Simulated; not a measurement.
Geometry optimisation, DFT PBE-D3(BJ), scalar-relativistic, plane waves, PAW.

Input file:

```yaml
crystal:
  lattice:
    - [7.67918, 0.0, 0.0]
    - [0.0, 7.67918, 0.0]
    - [0.0, 0.0, 18.554362]
  atoms:
    - { symbol: H, position: [0.40939201, 0.0, 0.05389568] }
    - { symbol: H, position: [0.09060797, 0.0, 0.05389568] }
    - { symbol: H, position: [0.90939198, 0.0, 0.05389568] }
    - { symbol: H, position: [0.59060795, 0.0, 0.05389568] }
    - { symbol: H, position: [0.40939201, 0.49999998, 0.05389568] }
    - { symbol: H, position: [0.09060797, 0.49999998, 0.05389568] }
    - { symbol: H, position: [0.90939198, 0.49999998, 0.05389568] }
    - { symbol: H, position: [0.59060795, 0.49999998, 0.05389568] }
    - { symbol: Si, position: [0.24999999, 0.0, 0.1005424] }
    - { symbol: Si, position: [0.74999997, 0.0, 0.1005424] }
    - { symbol: Si, position: [0.24999999, 0.49999998, 0.1005424] }
    - { symbol: Si, position: [0.74999997, 0.49999998, 0.1005424] }
    - { symbol: Si, position: [0.24999999, 0.24999999, 0.17370578] }
    - { symbol: Si, position: [0.74999997, 0.24999999, 0.17370578] }
    - { symbol: Si, position: [0.24999999, 0.74999997, 0.17370578] }
    - { symbol: Si, position: [0.74999997, 0.74999997, 0.17370578] }
    - { symbol: Si, position: [0.0, 0.24999999, 0.24686917] }
    - { symbol: Si, position: [0.49999998, 0.24999999, 0.24686917] }
    - { symbol: Si, position: [0.0, 0.74999997, 0.24686917] }
    - { symbol: Si, position: [0.49999998, 0.74999997, 0.24686917] }
    - { symbol: Si, position: [0.0, 0.0, 0.32003256] }
    - { symbol: Si, position: [0.49999998, 0.0, 0.32003256] }
    - { symbol: Si, position: [0.0, 0.49999998, 0.32003256] }
    - { symbol: Si, position: [0.49999998, 0.49999998, 0.32003256] }
    - { symbol: Si, position: [0.24999999, 0.09690689, 0.38780638] }
    - { symbol: Si, position: [0.74999997, 0.09690689, 0.38780638] }
    - { symbol: Si, position: [0.24999999, 0.40309309, 0.38780638] }
    - { symbol: Si, position: [0.74999997, 0.40309309, 0.38780638] }
    - { symbol: H, position: [0.74999997, 0.03101975, 0.46104316] }
    - { symbol: H, position: [0.24999999, 0.46898023, 0.46104316] }
    - { symbol: H, position: [0.74999997, 0.46898023, 0.46104316] }
    - { symbol: "N", position: [1.01447215, 0.25686635, 0.49284162], spin: 1.0 }
    - { symbol: F, position: [0.83609412, 0.25379527, 0.50391718] }
    - { symbol: F, position: [1.10632072, 0.10392651, 0.50391718] }
    - { symbol: F, position: [1.10100162, 0.41287726, 0.50391718] }
magnetization:
  spin_polarized: true
basis:
  ecutwfc: 420.0
kpoints:
  mp_grid: { grid: [2, 2, 1] }
hamiltonian:
  xc: pbe
  dispersion: d3bj
  pseudopotentials: { kind: paw, paw: { folder: soft_1 } }
scf:
  occupations: { method: fermi_dirac, width: 0.05 }
  lower_state_search: "off"
relax:
  f_tol: 0.03
  max_steps: 60
  adjacent_minimum: "off"
  constraints: [{ sites: [0, 1, 2, 3, 4, 5, 6, 7, 8, 9, 10, 11] }]
```

Command:

```bash
$ dft run input.yaml --threads 4 --pin off --max-ram 10240MiB --backend cpu --events-out ev --progress --plain --runs-dir out
```

Question: Where does it end, and by what steps?

Answer: It converged. The force dipped under the threshold on the way, but the program's further checks kept it going. Limits of this set-up: coarse k mesh, thin slab, slab without dipole correction, a typed lattice constant that wasn't relaxed here. After 13 steps the energy has fallen by 5.369 eV; F35 moved furthest, 1.72 Å.

```json
{"step": "0", "energy less start (eV)": "0.0000", "largest force component (eV/Å)": "6.675", "accepted": "yes"}
{"step": "1", "energy less start (eV)": "-2.6901", "largest force component (eV/Å)": "2.462", "accepted": "yes"}
{"step": "2", "energy less start (eV)": "-3.9278", "largest force component (eV/Å)": "1.753", "accepted": "yes"}
{"step": "3", "energy less start (eV)": "-4.6168", "largest force component (eV/Å)": "2.585", "accepted": "yes"}
{"step": "4", "energy less start (eV)": "-4.9678", "largest force component (eV/Å)": "0.641", "accepted": "yes"}
{"step": "5", "energy less start (eV)": "-5.1405", "largest force component (eV/Å)": "0.372", "accepted": "yes"}
{"step": "6", "energy less start (eV)": "-5.2491", "largest force component (eV/Å)": "0.220", "accepted": "yes"}
{"step": "7", "energy less start (eV)": "-5.3143", "largest force component (eV/Å)": "0.101", "accepted": "yes"}
{"step": "8", "energy less start (eV)": "-5.3485", "largest force component (eV/Å)": "0.094", "accepted": "yes"}
{"step": "9", "energy less start (eV)": "-5.3292", "largest force component (eV/Å)": "0.752", "accepted": "no"}
{"step": "10", "energy less start (eV)": "-5.3601", "largest force component (eV/Å)": "0.040", "accepted": "yes"}
{"step": "11", "energy less start (eV)": "-5.3658", "largest force component (eV/Å)": "0.016", "accepted": "yes"}
{"step": "12", "energy less start (eV)": "-5.3684", "largest force component (eV/Å)": "0.021", "accepted": "yes"}
{"step": "13", "energy less start (eV)": "-5.3687", "largest force component (eV/Å)": "0.006", "accepted": "yes"}
```

```xyz
35
Lattice="7.6792 0.0000 0.0000 0.0000 7.6792 0.0000 0.0000 0.0000 18.5544" Properties=species:S:1:pos:R:3
H 3.144 0.000 1.000
H 0.696 0.000 1.000
H 6.983 0.000 1.000
H 4.535 0.000 1.000
H 3.144 3.840 1.000
H 0.696 3.840 1.000
H 6.983 3.840 1.000
H 4.535 3.840 1.000
Si 1.920 0.000 1.865
Si 5.759 0.000 1.865
Si 1.920 3.840 1.865
Si 5.759 3.840 1.865
Si 1.919 1.918 3.155
Si 5.760 1.920 3.154
Si 1.919 5.759 3.266
Si 5.760 5.761 3.262
Si 0.003 1.923 4.458
Si 3.836 1.923 4.457
Si -0.002 5.757 4.663
Si 3.842 5.757 4.660
Si -0.004 0.087 5.919
Si 3.844 0.086 5.916
Si -0.004 3.749 5.923
Si 3.845 3.749 5.920
Si 1.922 0.740 7.069
Si 5.758 0.713 7.129
Si 1.922 3.140 7.122
Si 5.759 3.126 7.132
H 5.753 0.175 8.531
H 1.927 3.660 8.529
H 5.754 3.658 8.537
N 7.633 1.902 10.337
F 6.427 1.757 11.030
F 8.357 0.795 10.791
F 8.240 2.949 11.038
```

Whether the end is a true minimum wasn't checked by a vibrational analysis.

The run took 4.2 min on 4 threads of Arm Neoverse V1 (shared host), peak memory 2.5 GiB.
